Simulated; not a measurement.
Reactions of C$_{2}$H$_{9}$GeN (`NC[CH2][GeH3]`).

Calculated with an electronic-structure code (gas phase, PBE0-D4/def2-TZVP geometries, no zero-point term in ΔE). CBS: MP2 limit from def2 TZ/QZ plus the TZ coupled-cluster correction, frozen cores. This one scheme is used for every species. Double bonds are as drawn, so ΔE can hold a change between cis and trans. def2 core potentials past Kr. For Ge, I outer-core shells are correlated without core-valence functions, which leaves a few kJ/mol of doubt a bond. Scalar relativity is left out up to krypton. Each species was taken in one conformer, which may not be the lowest.

```tsv
reaction	CCSD/CBS(def2) (kJ/mol)	CCSD(T)/CBS(def2) (kJ/mol)
`NC[CH2][GeH3]` + `C=CN[SiH2]Cl` → `C=C[N]([GeH3])[SiH2]Cl` + `CCN`	-27	-29
`NC[CH2][GeH3]` + `CNC(F)(F)F` → `F[C](F)(F)[GeH3]` + `CNCCN`	72	71
`NC[CH2][GeH3]` + `CBC` → `C[B](C)[GeH3]` + `CCN`	-11	-12
`NC[CH2][GeH3]` + HI → `[GeH3][I]` + `CCN`	-100	-98
`NC[CH2][GeH3]` + `CBO` → `CBOCN` + `[CH3][GeH3]`	24	25
`NC[CH2][GeH3]` + `[OH][GeH3]` → `[GeH3][O][GeH3]` + `CCN`	-48	-47
`NC[CH2][GeH3]` + BH₃ → `B[CH2][GeH3]` + CH₃NH₂	-66	-67
`NC[CH2][GeH3]` + `O[SiH](O)/C=C\[SiH2]F` → `O[SiH](O)/C=[CH]\[GeH3]` + `NCC[SiH2]F`	9	9
`NC[CH2][GeH3]` + `F[SiH](F)S` → `F[SiH](F)[S][GeH3]` + `CCN`	-69	-69
`NC[CH2][GeH3]` + `N#CO` → `N#COCN` + `[CH3][GeH3]`	-5	-6
```

Largest T1 diagnostic: 0.014, for `N#CO`.

Wall-clock times of runs on species here (2 to 15 atoms): PBE0-D4/def2-TZVP relaxation (26 runs), 2 to 88 s each on 2 to 4 threads, plus one NVIDIA H100 GPU for 3 of the runs; PBE0-D4/def2-TZVP vibrational analysis (20 runs), 3.5 s to 4.3 min each on 2 to 4 threads. They ran on various AMD EPYC, Arm Neoverse and Intel Xeon processors (where recorded). Some hosts and some GPUs were shared with other jobs. The program was a development build.
